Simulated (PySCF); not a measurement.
Correlation energy of Po (polonium, neutral)

[Xe] 4f14 5d10 6s1 6p5, high-spin 3P determinant (an excited configuration). Computed with PySCF 2.14 in aug-cc-pwCVDZ-PP with ECP60MDF (6s5p4d1f, 48 functions), with a scalar-relativistic core potential. Frozen: 5s2 5p6 5d10; 6 electrons correlated.

| level | correlation energy (mhartree) |
| --- | --- |
| CCSD | -170.88 |
| (T) | -39.84 |
| CCSD(T) | -210.72 |

Diagnostics: T1 = 0.042, D1 = 0.0818, largest double amplitude 0.634.

Spin-orbit coupling, absent here, splits the open shell strongly. T1 exceeds 0.03, a sign that the reference determinant is poor. A double-excitation amplitude exceeds 0.15, a sign of near-degeneracy.

Cost of the coupled-cluster step: of the order of 2.4 core-seconds, for 6 correlated electrons.

Iterations:

```
CC2 = 0
CCSD nocc = (np.int64(4), np.int64(2)), nmo = (39, 39)
frozen orbitals [[0, 1, 2, 3, 4, 5, 6, 7, 8], [0, 1, 2, 3, 4, 5, 6, 7, 8]]
max_cycle = 100
direct = 0
conv_tol = 1e-08
conv_tol_normt = 1e-06
diis_space = 8
diis_start_cycle = 0
Init t2, MP2 energy = -0.0891938722418536
Init E_corr(UCCSD) = -0.0891938722470298
cycle = 1  E_corr(UCCSD) = -0.111882305673851  dE = -0.0226884334  norm(t1,t2) = 0.170366
cycle = 2  E_corr(UCCSD) = -0.125114476554209  dE = -0.0132321709  norm(t1,t2) = 0.154862
cycle = 3  E_corr(UCCSD) = -0.158612644674257  dE = -0.0334981681  norm(t1,t2) = 0.145196
cycle = 4  E_corr(UCCSD) = -0.140033982755418  dE = 0.0185786619  norm(t1,t2) = 0.103
cycle = 5  E_corr(UCCSD) = -0.137221760497291  dE = 0.00281222226  norm(t1,t2) = 0.164507
cycle = 6  E_corr(UCCSD) = -0.150671221543946  dE = -0.013449461  norm(t1,t2) = 0.134016
cycle = 7  E_corr(UCCSD) = -0.162384928993907  dE = -0.0117137074  norm(t1,t2) = 0.0931887
cycle = 8  E_corr(UCCSD) = -0.164232800898879  dE = -0.0018478719  norm(t1,t2) = 0.0489028
cycle = 9  E_corr(UCCSD) = -0.167747011540576  dE = -0.00351421064  norm(t1,t2) = 0.0292162
cycle = 10  E_corr(UCCSD) = -0.168422014996057  dE = -0.000675003455  norm(t1,t2) = 0.0152181
cycle = 11  E_corr(UCCSD) = -0.169769747021925  dE = -0.00134773203  norm(t1,t2) = 0.0109961
cycle = 12  E_corr(UCCSD) = -0.170319242186559  dE = -0.000549495165  norm(t1,t2) = 0.00666066
cycle = 13  E_corr(UCCSD) = -0.169644150039701  dE = 0.000675092147  norm(t1,t2) = 0.00561462
cycle = 14  E_corr(UCCSD) = -0.171484253141662  dE = -0.0018401031  norm(t1,t2) = 0.00658225
cycle = 15  E_corr(UCCSD) = -0.170718616301788  dE = 0.00076563684  norm(t1,t2) = 0.00449305
cycle = 16  E_corr(UCCSD) = -0.170860125044715  dE = -0.000141508743  norm(t1,t2) = 0.00126551
cycle = 17  E_corr(UCCSD) = -0.170882736239161  dE = -2.26111944e-05  norm(t1,t2) = 0.000214803
cycle = 18  E_corr(UCCSD) = -0.170872747459614  dE = 9.98877955e-06  norm(t1,t2) = 6.1907e-05
cycle = 19  E_corr(UCCSD) = -0.170875090001519  dE = -2.3425419e-06  norm(t1,t2) = 1.65542e-05
cycle = 20  E_corr(UCCSD) = -0.170875531370204  dE = -4.41368685e-07  norm(t1,t2) = 2.85844e-06
cycle = 21  E_corr(UCCSD) = -0.17087532884008  dE = 2.02530124e-07  norm(t1,t2) = 1.50775e-06
cycle = 22  E_corr(UCCSD) = -0.170875319965314  dE = 8.87476576e-09  norm(t1,t2) = 1.40837e-06
cycle = 23  E_corr(UCCSD) = -0.17087531648652  dE = 3.47879395e-09  norm(t1,t2) = 1.25171e-06
cycle = 24  E_corr(UCCSD) = -0.170875329981643  dE = -1.34951231e-08  norm(t1,t2) = 6.94952e-07
cycle = 25  E_corr(UCCSD) = -0.17087534145297  dE = -1.14713266e-08  norm(t1,t2) = 4.70389e-07
cycle = 26  E_corr(UCCSD) = -0.170875341003904  dE = 4.49065729e-10  norm(t1,t2) = 4.12175e-07
UCCSD converged
E(UCCSD) = -236.453345632082  E_corr = -0.1708753410039042
UCCSD(T) correction = -0.0398408034398552
```
